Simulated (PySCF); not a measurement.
Isomers C4H6F2O2Si:

A. `O=CO[C@@]1(F)[SiH2]C[C@@H]1F`
B. `O1C(=C)O[SiH2][C@H]1C(F)F`
C. SMILES O=C/C(=C\O[SiH3])C(F)F
D. `InChI=1S/C4H6F2O2Si/c1-7-4-2-3(5)9(6)8-4/h2-3,9H,1H3/t3-,9-/m0/s1`
E. `O=CO[SiH2]C(C)=C(F)F`

Spectrum 1. $^{13}$C{$^{1}$H} NMR (computed): δ 192.2 (CH), 177.7 (CH), 120.5 (C), 120.1 (CH).

Spectrum 2. $^{13}$C{$^{1}$H} NMR (computed): δ 170.6 (CH), 118.6 (C), 93.1 (CH), 23.3 (CH2).

Spectrum 3. $^{13}$C{$^{1}$H} NMR (computed): δ 167.8 (C), 165.8 (CH), 80.3 (C), 12.3 (CH3).

Spectrum 4. $^{13}$C{$^{1}$H} NMR (computed): δ 172.0 (C), 122.8 (CH), 74.4 (CH), 66.7 (CH2).

Spectrum 5. $^{13}$C{$^{1}$H} NMR (computed): δ 171.0 (C), 89.1 (CH), 80.8 (CH), 55.7 (CH3).

- geometry from GFN2-xTB
- NMR shieldings at PBE0/pcSseg-1/GIAO
- code: PySCF 2.14.0 with density-fitted response routines
- no solvent model, non-relativistic Hamiltonian, averaged over atoms made equivalent by symmetry, fast rotation or ring inversion, one computed conformer

Chemical shifts δ = σref − σ; $^{13}$C (186.93 ppm) against TMS, all at this level. Splittings of carbon signals by F and P are missing where no couplings were computed. Shifts are as computed. Against solution values, carbons near 30 ppm lie about +3 ppm off and those near 130 ppm about +5 ppm. Of 1309 compounds with measured shifts, 239 miss one by over three times the rms of a fit or turn the order of signals round; such compounds aren't used in these exercises.

Match each spectrum to its structure.

Results:

1–C, 2–A, 3–E, 4–B, 5–D.

- Spectrum 1 (C): 4 $^{13}$C signals; δC 192.2 is an aldehyde carbonyl carbon; δC 177.7 is an alkene carbon bearing oxygen.
- Spectrum 2 (A): 4 $^{13}$C signals; δC 170.6 is an ester carbonyl carbon; δC 118.6 is a fully substituted sp3 carbon bonded to F and O and Si.
- Spectrum 3 (E): 4 $^{13}$C signals; δC 12.3 is an allylic methyl carbon; δC 167.8 is a fully substituted alkene carbon.
- Spectrum 4 (B): 4 $^{13}$C signals; δC 172.0 is an alkene carbon bearing oxygen; δC 122.8 is an sp3 CH bonded to 2 F.
- Spectrum 5 (D): 4 $^{13}$C signals; δC 171.0 is an alkene carbon bearing oxygen; δC 89.1 is an allylic sp3 CH bonded to F and Si.

Timing: 5 timed runs behind this (PBE0/pcSseg-1 NMR shielding; inputs of 15 atoms) took 46 to 68 s of wall time each (median 54 s), on one thread of Arm Neoverse N1 (where recorded). Some hosts were shared with other jobs, which can slow a run.
